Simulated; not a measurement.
Species: the uranium ion U23+. Configuration: [Xe] 4f14 5d1.

All-electron calculation, Dirac Kohn-Sham, relativistic LDA (MacDonald-Vosko exchange, VWN5 correlation), spin-unpolarised, spherical densities, finite nucleus; open shells fill j = l - 1/2 first; Fermi nuclear charge, rms radius 5.8571 fm. Program: a radial shooting solver on a logarithmic mesh with Libxc functionals.

Energy parts (hartree):
part                       energy
total                 -27787.5269
kinetic                33854.1430
electron-nucleus      -70220.3905
Hartree                 8953.3718
exchange-correlation    -374.6511

Orbitals (lengths in bohr, moments of r in powers of bohr; <r^-3> diverges for s and p1/2; r(max) is where P^2 peaks):
\begin{tabular}{lrrrrrr}
orbital & occ. & eigenvalue (hartree) & r(max) & <r> & <r^-3> & small-component weight \\ \hline
1s1/2 & 2 & -4236.964 & 0.008182 & 0.01373 & - & 1.26e-01 \\
2s1/2 & 2 & -808.6436 & 0.04882 & 0.05682 & - & 2.98e-02 \\
2p1/2 & 2 & -781.6343 & 0.03483 & 0.04599 & - & 2.99e-02 \\
2p3/2 & 4 & -643.1926 & 0.04372 & 0.05615 & 34960 & 2.54e-02 \\
3s1/2 & 2 & -219.0627 & 0.1376 & 0.1477 & - & 1.02e-02 \\
3p1/2 & 2 & -206.5821 & 0.1273 & 0.1386 & - & 1.02e-02 \\
3p3/2 & 4 & -174.5878 & 0.1449 & 0.1569 & 8691 & 8.87e-03 \\
3d3/2 & 4 & -154.5169 & 0.1112 & 0.1351 & 1553 & 8.77e-03 \\
3d5/2 & 6 & -147.9701 & 0.1159 & 0.1405 & 1197 & 8.43e-03 \\
4s1/2 & 2 & -70.12645 & 0.3055 & 0.3200 & - & 3.75e-03 \\
4p1/2 & 2 & -64.44965 & 0.3011 & 0.3178 & - & 3.66e-03 \\
4p3/2 & 4 & -56.00438 & 0.3351 & 0.3535 & 2322 & 3.14e-03 \\
4d3/2 & 4 & -46.85690 & 0.3221 & 0.3489 & 391.0 & 2.94e-03 \\
4d5/2 & 6 & -45.27996 & 0.3319 & 0.3595 & 293.6 & 2.82e-03 \\
4f5/2 & 6 & -33.19959 & 0.2806 & 0.3453 & 73.53 & 2.49e-03 \\
4f7/2 & 8 & -32.77940 & 0.2848 & 0.3503 & 68.91 & 2.44e-03 \\
5s1/2 & 2 & -29.39816 & 0.6210 & 0.6382 & - & 1.35e-03 \\
5p1/2 & 2 & -27.05809 & 0.6345 & 0.6550 & - & 1.28e-03 \\
5p3/2 & 4 & -24.68445 & 0.6955 & 0.7134 & 669.8 & 1.14e-03 \\
5d3/2 & 1 & -21.03382 & 0.7292 & 0.7542 & 105.6 & 1.01e-03 \\
5d5/2 & 0 & -20.60901 & 0.7465 & 0.7703 & 80.15 & 9.78e-04 \\
\end{tabular}

The highest occupied level is 5d3/2 at -572.36 eV. The density falls to 0.001 e/bohr^3 at r = 1.63 bohr. Summed over all electrons, <r^2> = 9.697 bohr^2, which gives a Langevin (diamagnetic) susceptibility term of -7.68 x 10^-6 cm^3/mol.

The calculation behind this took 0.16 s on one thread (processor not recorded).
